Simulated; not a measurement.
The numbers below are computed, except where a source is named.
Species: the neptunium ion Np86+. Configuration: [He] 2s2 2p3. Level of theory: Dirac Kohn-Sham, PBE, spin-unpolarised, spherical densities, finite nucleus; open shells fill j = l - 1/2 first; Fermi nuclear charge, rms radius 5.7436 fm (a radial shooting solver on a logarithmic mesh with Libxc functionals).

Unscreened Slater integrals over Kohn-Sham orbitals (cm^-1). Large and small components are both included.

integral              value
F0(2p3/2,2p3/2)     3739000
F2(2p3/2,2p3/2)     1780500
F0(2p3/2,2p1/2)     4093000
G2(2p3/2,2p1/2)     1677000
F0(2p3/2,2s1/2)     3675400
G1(2p3/2,2s1/2)     2075900
F0(2p3/2,1s1/2)     5093600
G1(2p3/2,1s1/2)      827930
F0(2p1/2,2p1/2)     4617100
F0(2p1/2,2s1/2)     4026700
G1(2p1/2,2s1/2)     1962000
F0(2p1/2,1s1/2)     6498100
G1(2p1/2,1s1/2)     1030400
F0(2s1/2,2s1/2)     3681900
F0(2s1/2,1s1/2)     5427600
G0(2s1/2,1s1/2)      736730
F0(1s1/2,1s1/2)  1.5727e+07

Time and hardware: the run behind this took 0.04 s of wall time on one thread (processor not recorded).
